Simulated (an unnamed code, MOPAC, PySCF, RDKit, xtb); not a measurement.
Pair of molecules: NH3 (SMILES N) (first 4 atoms) with CHF3 (SMILES FC(F)F); geometry from B3LYP-D3(BJ)/def2-TZVP, rigid monomers moved along the line of their centres of mass till N1···H9 is 4.07 Å.
(charge 0, multiplicity 1):
```tsv
atom	x (Å)	y (Å)	z (Å)
N	-0.0733	-0.1000	0.0294
H	0.7195	-0.6063	-0.3493
H	-0.9114	-0.5810	-0.2784
H	-0.0779	0.8174	-0.4029
F	1.3581	0.5879	5.5958
C	0.1350	0.2106	5.1799
F	-0.7547	1.1074	5.6441
F	-0.1447	-0.9793	5.7432
H	0.0942	0.1468	4.0904
```

Counterpoise-corrected where a basis set is named; no monomer relaxation. Rows marked so take none. RDKit's UFF carries no charges.

Frozen-core correlation. CBS: X⁻³ extrapolation of the correlation energy, Hartree–Fock from the larger set. Rows in 3-21G, 6-311+G** carry no dispersion term and start afresh at each structure. The state that AM1 reach isn't checked.

The values were computed with the unnamed code; MOPAC for AM1 (differences of heats of formation); PySCF for 3-21G rows, 6-311+G** rows; RDKit for the force fields; xtb for the GFN methods. Each number belongs to the level named beside it.

| level | interaction energy (kJ/mol) |
|---|---|
| UFF | -0.5 |
| AM1 | -4.0 |
| GFN1-xTB | -2.8 |
| r2SCAN/def2-TZVPPD | … |
| B3LYP/3-21G (no counterpoise) | -5.4 |
| B3LYP/6-311+G** (no counterpoise) | … |
| PBE0/def2-TZVPPD | -5.1 |
| CCSD/aug-cc-pVDZ | -5.3 |
| MP2/CBS(aug-cc-pVDZ, aug-cc-pVTZ) + ΔCCSD(T)/aug-cc-pVDZ | -5.3 |

**Question.** What belongs in the gaps?

**Answer.** 
- r2SCAN/def2-TZVPPD, interaction energy (kJ/mol): -4.6
- B3LYP/6-311+G** (no counterpoise), interaction energy (kJ/mol): -5.8
